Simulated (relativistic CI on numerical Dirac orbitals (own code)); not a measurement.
Level scheme of Og⁴³⁺

Computed by Dirac-Coulomb-Breit CI, orbitals from a KLI potential per configuration, QED by a radiative potential, unscaled Slater integrals (own radial code, finite nucleus).

CI space (outside the closed core [Kr] 4d10): 4f14 5s2 5p6 5d7, 4f14 5s2 5p6 5d6 5f, 4f14 5s2 5p5 5d8, 4f14 5s2 5p6 5d6 5g, 4f14 5s2 5p4 5d9, 4f14 5s2 5p6 5d6 6s, 4f14 5s 5p6 5d8, 4f14 5s2 5p6 5d5 5f 6s, 4f14 5s2 5p6 5d5 6s2, 4f14 5s2 5p6 5d6 6p, 4f14 5s2 5p6 5d5 5g 6s, 4f14 5p6 5d9, 4f14 5s 5p5 5d9, 4f13 5s2 5p6 5d8, 4f14 5p6 5d8 6s. Levels of other configurations are missing.

The lowest level is 4f14 5s2 5p6 5d7 4F_9/2, with 53 % of that term; Hund's rules for 4f14 5s2 5p6 5d7 give 4F with J = 9/2, in agreement.

```csv
No.,Configuration,Term,J,E (cm⁻¹),%,Lifetime (s)
1,4f14 5s2 5p6 5d7,4F,9/2,0,53,
2,4f14 5s2 5p6 5d7,2P,3/2,32364,49,
3,4f14 5s2 5p6 5d7,2D,5/2,56465,52,6.59e-01
4,4f14 5s2 5p6 5d7,4F,7/2,416056,82,5.44e-07
5,4f14 5s2 5p6 5d7,4F,9/2,437160,40,9.82e-07
6,4f14 5s2 5p6 5d7,4P,3/2,441969,38,5.78e-07
7,4f14 5s2 5p6 5d7,4P,5/2,449384,56,9.78e-07
8,4f14 5s2 5p6 5d7,2P,1/2,451869,51,8.13e-07
9,4f14 5s2 5p6 5d7,2H,11/2,464361,100,1.10e-05
10,4f14 5s2 5p6 5d7,2F,7/2,481469,62,4.48e-06
11,4f14 5s2 5p6 5d7,2F,5/2,488091,55,2.24e-06
12,4f14 5s2 5p6 5d7,2D,3/2,541456,89,1.72e-06
13,4f14 5s2 5p6 5d7,4F,5/2,853015,69,3.08e-07
14,4f14 5s2 5p6 5d7,4P,3/2,863977,37,3.61e-07
15,4f14 5s2 5p6 5d7,4P,1/2,880872,51,4.75e-07
16,4f14 5s2 5p6 5d7,2H,9/2,883821,55,5.82e-07
17,4f14 5s2 5p6 5d7,2G,7/2,888187,48,5.75e-07
18,4f14 5s2 5p6 5d7,2D,5/2,957458,64,4.84e-07
19,4f14 5s2 5p6 5d7,2D,3/2,1311818,49,2.38e-07
20,5d6(3F) 5f,4G°,9/2,1838167,21,2.47e-10
21,5d6(3F) 5f,4F°,7/2,1853574,19,2.43e-10
22,5d6(3F) 5f,4H°,11/2,1859910,21,6.61e-09
23,5d6(3F) 5f,4D°,5/2,1867336,20,3.60e-10
24,5d6(3P) 5f,4D°,1/2,1871538,53,5.84e-10
25,5d6(3P) 5f,4D°,3/2,1873064,27,8.16e-10
26,5d6(1D) 5f,2F°,5/2,1883942,23,3.32e-10
27,5d6(3F) 5f,4P°,3/2,1885418,17,2.34e-10
28,5d6(3F) 5f,2I°,13/2,1888819,22,6.22e-08
29,5d6(1D) 5f,2H°,9/2,1903208,23,1.08e-09
30,5d6(1D) 5f,2G°,7/2,1913083,21,1.48e-09
31,5p5 5d8(3F),4G°,11/2,1937512,76,5.24e-11
32,5p5 5d8(3F),4F°,9/2,1938981,34,4.06e-11
33,5p5 5d8(1D),2D°,5/2,1947236,42,4.31e-11
34,5p5 5d8(1D),2P°,1/2,1949424,29,2.71e-11
35,5p5 5d8(1D),2F°,7/2,1959572,28,6.09e-11
36,5d6(1S) 5f,2F°,5/2,1967804,31,7.68e-11
37,5d6(3F) 5f,4H°,13/2,1979817,38,1.24e-06
38,5p5 5d8(3F),2F°,7/2,1988299,25,5.91e-11
39,5d6(3F) 5f,4I°,15/2,1992787,43,6.82e-05
40,5d6(3P) 5f,2D°,3/2,1993006,26,7.90e-11
41,5d6(3P) 5f,4G°,11/2,2023680,35,3.68e-10
42,5d6(3P) 5f,4F°,9/2,2026930,31,5.68e-10
43,5p5 5d8(3F),2D°,5/2,2047943,31,5.58e-11
44,5p5 5d8(3P),4D°,7/2,2060115,26,1.30e-12
45,4f14 5s2 5p6 5d6 5f,2G°,9/2,2069745,16,1.23e-12
```

Energies count from the lowest computed level; ° marks odd parity; lifetimes are radiative, by E1, M1, E2, M2 decay to levels of this space only; some are left blank where a channel outside the calculation adds to the decay or the decay crosses a small, uncertain gap. Percentages are summed over parent terms; the parents shown are those of the largest component, closed shells are left out there.

The mean weight of the leading LS term, summed over parents, in these 45 levels is 42 %, and that of the leading jj configuration (from the same eigenvectors) 89 %, so jj coupling describes them better and the LS labels are nominal.

At this charge energies of transitions that change n are usually good to better than 1 %, and those within a shell (Δn = 0) to a few per cent.

LS names give the leading component of a level, which can be under half, so a name can repeat, a term be missing and a line seem to break the LS rules.

Cost: the run behind this took 1.8 s on one thread (processor not recorded).
